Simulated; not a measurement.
Values are calculated unless marked as measured or tabulated.
U44+, configuration [Kr] 4d10 4f2. Code: a radial shooting solver on a logarithmic mesh with Libxc functionals. Model: non-relativistic Kohn-Sham, LDA (Slater exchange, Perdew-Wang correlation), spin-unpolarised, spherical densities, point nucleus; relativity is left out, which matters for an element this heavy.

Normalised radial functions P(r) = r R(r), r in bohr:

r,4p
0.0009966,0.0042
0.001124,0.0053
0.001267,0.0067
0.001429,0.0084
0.001611,0.0106
0.001816,0.0134
0.002048,0.0168
0.002309,0.0211
0.002603,0.0265
0.002935,0.0332
0.003309,0.0414
0.003761,0.0524
0.00424,0.0651
0.004781,0.0807
0.00539,0.0997
0.006078,0.1228
0.006853,0.1504
0.007726,0.1835
0.008711,0.2225
0.009822,0.2682
0.01107,0.3210
0.01249,0.3809
0.01408,0.4478
0.01587,0.5207
0.0179,0.5979
0.02018,0.6762
0.02275,0.7515
0.02565,0.8177
0.02892,0.8671
0.03261,0.8905
0.03677,0.8775
0.04146,0.8173
0.04674,0.7005
0.0527,0.5211
0.05942,0.2786
0.067,-0.0186
0.07554,-0.3514
0.08517,-0.6884
0.09603,-0.9867
0.1083,-1.1965
0.1221,-1.2678
0.1376,-1.1615
0.1552,-0.8607
0.1764,-0.3443
0.1989,0.2654
0.2242,0.9074
0.2528,1.4777
0.285,1.8806
0.3214,2.0538
0.3624,1.9865
0.4086,1.7212
0.4606,1.3389
0.5194,0.9318
0.5856,0.5761
0.6603,0.3132
0.7444,0.1478
0.8394,0.0597
0.9464,0.0202
1.067,0.0056

4p: eigenvalue -2638.3 eV, 2 radial nodes at r = 0.0665, 0.189 bohr, <r> = 0.338 bohr, 90 % of the charge inside 0.481 bohr.

Time and hardware: the calculation behind this took 0.09 s (wall time) on one thread (processor not recorded).
